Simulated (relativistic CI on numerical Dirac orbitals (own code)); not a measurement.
**Line list: Forbidden lines, Bk LXXIX**

These numbers are calculated, not measured: Dirac-Coulomb-Breit CI, KLI orbitals optimised for each configuration, QED by a radiative potential, unscaled Slater integrals (own radial code, finite nucleus).

Configurations in the expansion (outside the closed core [Ne]): 3s2 3p6 3d, 3s2 3p5 3d2, 3s 3p6 3d2, 3s2 3p6 4s, 3s2 3p6 4p, 3s2 3p6 4d, 3s2 3p5 3d 4s, 3s2 3p6 4f, 3s2 3p5 3d 4p, 3p6 3d3, 3p5 3d4, 3p5 3d3 4s. Double excitations out of closed p, d and f shells are left out; levels of such configurations are missing from the list, as are those of other unlisted configurations, and high levels can miss mixing partners. These lack a partner that the ground configuration has and come out too high: 3s2 3p5 3d 4p.

```tsv
λ vac (Å)	Lower	Upper	Type	A (s⁻¹)	E lower (eV)	E upper (eV)
3.1397	3s2 3p6 3d 2D_3/2 [1]	3s2 3p6 4s 2S_1/2 [64]	E2	1.61e+11	0.00	3948.86
3.1472	3s2 3p5 3d2 4F°_5/2 [5]	3s2 3p5 3d 4s 2F°_7/2 [69]	E2	3.81e+10	373.36	4312.88
3.1483	3s2 3p5 3d2 2G°_7/2 [6]	3s2 3p5 3d 4s 2F°_7/2 [69]	E2	6.82e+10	374.73	4312.88
3.3717	3s2 3p6 3d 2D_5/2 [2]	3s2 3p6 4s 2S_1/2 [64]	E2	2.27e+11	271.64	3948.86
3.3804	3s2 3p5 3d2 2H°_11/2 [13]	3s2 3p5 3d 4s 2F°_7/2 [69]	E2	1.05e+11	645.18	4312.88
5.9553	3s 3p6 3d2 4F_3/2 [43]	3p6 3d3 2D_3/2 [66]	E2	3.69e+09	2034.93	4116.84
5.9960	3s 3p6 3d2 4F_5/2 [44]	3p6 3d3 2D_3/2 [66]	E2	1.68e+10	2049.05	4116.84
6.0866	3s 3p6 3d2 4P_1/2 [45]	3p6 3d3 2D_3/2 [66]	E2	3.80e+09	2079.84	4116.84
9.2866	3s2 3p5 3d2 4G°_11/2 [23]	3s2 3p5 3d2 2G°_9/2 [47]	M1	1.19e+10	900.37	2235.46
9.2950	3s2 3p5 3d2 2D°_5/2 [24]	3s2 3p5 3d2 2F°_5/2 [49]	M1	3.57e+09	913.31	2247.19
9.3363	3s2 3p5 3d2 2D°_5/2 [24]	3s2 3p5 3d2 2P°_3/2 [48]	M1	4.66e+09	913.31	2241.30
9.3533	3s2 3p5 3d2 2F°_7/2 [26]	3s2 3p5 3d2 2F°_5/2 [49]	M1	1.16e+10	921.63	2247.19
9.3566	3s2 3p5 3d2 2H°_11/2 [13]	3s2 3p5 3d2 2H°_9/2 [39]	M1	1.18e+10	645.18	1970.28
9.3585	3s2 3p5 3d2 4D°_3/2 [11]	3s2 3p5 3d2 4P°_1/2 [38]	M1	8.12e+08	643.11	1967.94
9.3775	3s2 3p5 3d2 2G°_7/2 [14]	3s2 3p5 3d2 2H°_9/2 [39]	M1	6.47e+08	648.14	1970.28
9.3889	3s2 3p5 3d2 4G°_9/2 [9]	3s2 3p5 3d2 4G°_7/2 [35]	M1	9.91e+09	630.37	1950.91
9.3951	3s2 3p5 3d2 2F°_7/2 [26]	3s2 3p5 3d2 2P°_3/2 [48]	E2	1.22e+09	921.63	2241.30
9.3956	3s2 3p5 3d2 4F°_9/2 [25]	3s2 3p5 3d2 2G°_9/2 [47]	E2	5.67e+08	915.85	2235.46
9.3956	3s2 3p5 3d2 4F°_9/2 [25]	3s2 3p5 3d2 2G°_9/2 [47]	M1	5.80e+09	915.85	2235.46
9.4322	3s2 3p5 3d2 4F°_7/2 [10]	3s2 3p5 3d2 4G°_7/2 [35]	M1	2.95e+09	636.43	1950.91
9.4387	3s2 3p5 3d2 2P°_3/2 [29]	3s2 3p5 3d2 2P°_1/2 [50]	M1	1.07e+10	966.40	2279.97
9.4515	3s2 3p5 3d2 2D°_5/2 [24]	3s2 3p5 3d2 4D°_7/2 [46]	M1	2.39e+09	913.31	2225.10
9.4698	3s2 3p5 3d2 4F°_9/2 [25]	3s2 3p5 3d2 4D°_7/2 [46]	M1	4.95e+09	915.85	2225.10
9.4722	3s2 3p5 3d2 2S°_1/2 [15]	3s2 3p5 3d2 4P°_1/2 [38]	M1	3.66e+09	659.01	1967.94
9.4740	3s2 3p5 3d2 2P°_1/2 [27]	3s2 3p5 3d2 2P°_3/2 [48]	M1	4.86e+09	932.62	2241.30
9.4959	3s2 3p5 3d2 2F°_7/2 [16]	3s2 3p5 3d2 2H°_9/2 [39]	M1	1.33e+09	664.61	1970.28
9.5169	3s2 3p5 3d2 2G°_7/2 [14]	3s2 3p5 3d2 4G°_7/2 [35]	M1	2.70e+09	648.14	1950.91
9.5416	3s2 3p5 3d2 2G°_9/2 [18]	3s2 3p5 3d2 2H°_9/2 [39]	E2	5.15e+08	670.87	1970.28
9.5416	3s2 3p5 3d2 2G°_9/2 [18]	3s2 3p5 3d2 2H°_9/2 [39]	M1	5.56e+09	670.87	1970.28
9.5620	3s2 3p5 3d2 2P°_3/2 [31]	3s2 3p5 3d2 2P°_1/2 [50]	M1	8.87e+09	983.34	2279.97
9.5759	3s2 3p5 3d2 2F°_7/2 [28]	3s2 3p5 3d2 2F°_5/2 [49]	M1	1.49e+09	952.44	2247.19
9.5764	3s2 3p5 3d2 4S°_3/2 [19]	3s2 3p5 3d2 4P°_1/2 [38]	M1	8.61e+09	673.26	1967.94
9.6635	3s2 3p5 3d2 2F°_7/2 [28]	3s2 3p5 3d2 2G°_9/2 [47]	E2	4.73e+08	952.44	2235.46
9.6635	3s2 3p5 3d2 2F°_7/2 [28]	3s2 3p5 3d2 2G°_9/2 [47]	M1	1.76e+09	952.44	2235.46
9.6803	3s2 3p5 3d2 2P°_3/2 [29]	3s2 3p5 3d2 2F°_5/2 [49]	M1	5.70e+08	966.40	2247.19
9.7250	3s2 3p5 3d2 2P°_3/2 [29]	3s2 3p5 3d2 2P°_3/2 [48]	M1	3.41e+09	966.40	2241.30
9.7421	3s2 3p5 3d2 2F°_7/2 [28]	3s2 3p5 3d2 4D°_7/2 [46]	M1	6.23e+09	952.44	2225.10
9.7910	3s2 3p5 3d2 2D°_5/2 [30]	3s2 3p5 3d2 2F°_5/2 [49]	M1	1.68e+09	980.89	2247.19
9.8100	3s2 3p5 3d2 2P°_3/2 [31]	3s2 3p5 3d2 2F°_5/2 [49]	M1	7.08e+08	983.34	2247.19
9.8368	3s2 3p5 3d2 2D°_5/2 [30]	3s2 3p5 3d2 2P°_3/2 [48]	M1	2.20e+09	980.89	2241.30
9.8560	3s2 3p5 3d2 2P°_3/2 [31]	3s2 3p5 3d2 2P°_3/2 [48]	M1	4.24e+09	983.34	2241.30
9.8971	3s2 3p5 3d2 2P°_1/2 [22]	3s2 3p5 3d2 4P°_1/2 [38]	M1	4.85e+09	715.20	1967.94
9.9649	3s2 3p5 3d2 2D°_5/2 [30]	3s2 3p5 3d2 4D°_7/2 [46]	M1	4.81e+09	980.89	2225.10
45.921	3s2 3p5 3d2 4G°_9/2 [9]	3s2 3p5 3d2 4G°_11/2 [23]	M1	1.48e+08	630.37	900.37
48.500	3s2 3p5 3d2 2G°_7/2 [6]	3s2 3p5 3d2 4G°_9/2 [9]	M1	1.53e+08	374.73	630.37
```

Terms are leading LS components. Brackets give the number of a level in order of energy, since labels repeat. The list gives strong lines, with weight on those to low levels, among the lowest 200 of 570 levels, so that lines to higher ones, which can be the strongest, are missing. Levels whose partners in the same complex of configurations lie outside the list can be far off, and so can their lines. Rates are taken at the computed energies, electric ones in the length gauge.

At this charge energies of transitions that change n are usually good to better than 1 %, and those within a shell (Δn = 0) to a few per cent.

LS names give the leading component of a level, which can be under half, so a name can repeat, a term be missing and a line seem to break the LS rules.

The run behind this took 1.2 s of wall time on one thread of Intel Xeon Platinum 8259CL (Skylake/Cascade Lake). The host was shared, so the time is rough.
